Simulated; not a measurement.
Molecule: C4H3N2, charge 0, multiplicity 2. It need not be the lowest isomer of its formula. 
Structure (B3LYP-D3(BJ)/def2-TZVP minimum search):
```xyz
9

C      0.1239    -1.3527     0.0353
C      1.2525    -0.5782     0.1139
N      1.1247     0.7573     0.0786
C     -0.1130     1.2330    -0.0322
N     -1.2431     0.5353    -0.1123
C     -1.1261    -0.8012    -0.0779
H      2.2538    -0.9821     0.2039
H     -0.2119     2.3129    -0.0603
H     -2.0370    -1.3842    -0.1421
```
Charge 0, spin multiplicity 2.

Wanted: atomisation energy (electronic, to ground-state atoms), in kcal/mol. Cores are frozen in the correlated levels unless marked. UHF or UKS for open shells. Spin-orbit coupling is left out. Non-relativistic. The coupled-cluster limit lacks core correlation, which all-electron functionals hold. CBS(X,Y): correlation extrapolated as X^-3; Hartree-Fock from the larger set.

```
level              program  atomisation energy (kcal/mol)
-----------------  -------  -----------------------------
HF/6-31G*          unnamed                          664.2
BLYP/def2-TZVPD    unnamed                         1002.4
revPBE/def2-TZVPD  unnamed                         1002.2
PBE0/6-31G*        unnamed                         1008.5
```

Task: Estimate the value at CCSD(T)/CBS(cc-pVTZ,cc-pVQZ) as computed with an electronic-structure code.

Result: 983.1 kcal/mol
